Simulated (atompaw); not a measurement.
**Building the PAW (atompaw) potential for zinc (PBE, scalar-relativistic).**

atompaw 4.2.0.5 was run on this input:

```
Zn 30
GGA-PBE scalarrelativistic loggrid 1500 logderivrange -12 5 426
4 4 3 0 0 0
4 0 1.75
4 1 0.25
0 0 0
c
c
v
v
c
v
v
v
2
1.45 1.20 1.00 1.15
n
n
y
0.65
n
bloechl sinc
3 -0.5 troulliermartins
PWSCFOUT
UPFDX 0.0125d0 UPFXMIN -7.d0 UPFZMESH 30.d0
END
```

Command:

```bash
atompaw < Zn.input > Zn.log
```

Output (summary file):

```
Completed calculations for Zn (AE)

 Exchange-correlation type: GGA, Perdew-Burke-Ernzerhof

 Radial integration grid is logarithmic
 r0 =   2.7940573E-04 h =   8.3821719E-03   n =      1500 rmax =   8.0000000E+01

 Scalar relativistic calculation

 AEatom converged in  47 iterations
   nz     =  30.00
   delta  =       3.199622892419E-16

 All Electron Orbital energies:
  n  l      occupancy      energy
  1  0      2.0000000E+00 -7.0017453E+02
  2  0      2.0000000E+00 -8.5179240E+01
  3  0      2.0000000E+00 -9.5438730E+00
  4  0      1.7500000E+00 -4.6927726E-01
  2  1      6.0000000E+00 -7.3838270E+01
  3  1      6.0000000E+00 -6.1755801E+00
  4  1      2.5000000E-01 -1.0376767E-01
  3  2      1.0000000E+01 -7.9009525E-01

 Total energy
   Total                    :    -3591.94726848945947

 ---
 Completed calculations for Zn (SC)

 Exchange-correlation type: GGA, Perdew-Burke-Ernzerhof

 Radial integration grid is logarithmic
 r0 =   2.7940573E-04 h =   8.3821719E-03   n =      1500 rmax =   8.0000000E+01

 Scalar relativistic calculation

 SCatom converged in   2 iterations
   nz     =  30.00
   delta  =       3.777031255707E-17

 Valence Electron Orbital energies:
  n  l      occupancy      energy
   3  0      2.0000000E+00 -9.5438730E+00
   4  0      1.7500000E+00 -4.6927726E-01
   3  1      6.0000000E+00 -6.1755801E+00
   4  1      2.5000000E-01 -1.0376767E-01
   3  2      1.0000000E+01 -7.9009525E-01

 Total energy
   Total                    :    -3591.94726849544213
   Valence                  :     -549.76685457719861

 PAW parameters:
       lmax =            2
         rc =    1.4552241739300231
        irc =         1022
   rc_shape =    1.2000091477965622
    rc_vloc =    1.0062783815938710
    rc_core =    1.1507436142224188
   Vloc: Norm-conserving Troullier-Martins with l= 3;e=  -5.0000E-01
   Projector type: Bloechl + Gram-Schmidt ortho.
   Sinc^2 compensation charge shape zeroed at   1.2000E+00

 Number of basis functions     6
 No.   n  nodes  l      Energy         Cp coeff         Occ
  1    3    2    0   -0.9543873E+01 -0.2109944E+02  0.2000000E+01
  2    4    3    0   -0.4692773E+00 -0.2764424E+02  0.1750000E+01
  3    3    1    1   -0.6175580E+01 -0.6571741E+01  0.6000000E+01
  4    4    2    1   -0.1037677E+00 -0.8572152E+01  0.2500000E+00
  5    3    0    2   -0.7900952E+00  0.6883801E+01  0.1000000E+02
  6  999    1    2    0.6500000E+00  0.8793937E+01  0.0000000E+00

 Eigenvalues of overlap operator (in the basis of projectors):
    1        8.38561237E-02
    2        1.02117602E-01
    3        6.08552701E-01
    4        4.64013451E+00
    5        8.33998329E+00
    6        3.22444810E+01

 Orbital leakage outside PAW augmentation regions
   orb  is_core?  %out_of_sphere
   1 0    T          -0.00
   2 0    T           0.00
   3 0    F           0.98
   4 0    F          90.29
   2 1    T           0.00
   3 1    F           2.10
   4 1    F          97.72
   3 2    F          13.44

 Summary of PAW energies
   Total valence energy     :   -549.76686106871693
   Smooth energy            :      7.36061316416894
   One center               :   -557.12747423288590
   Smooth kinetic           :    251.94543886420530
   Vloc energy              :   -210.74122777790782
   Smooth exch-corr         :    -56.63721063874368
   One-center xc            :    -86.34659858440432
```

The run took about 7.6 s on one core of a shared server CPU.
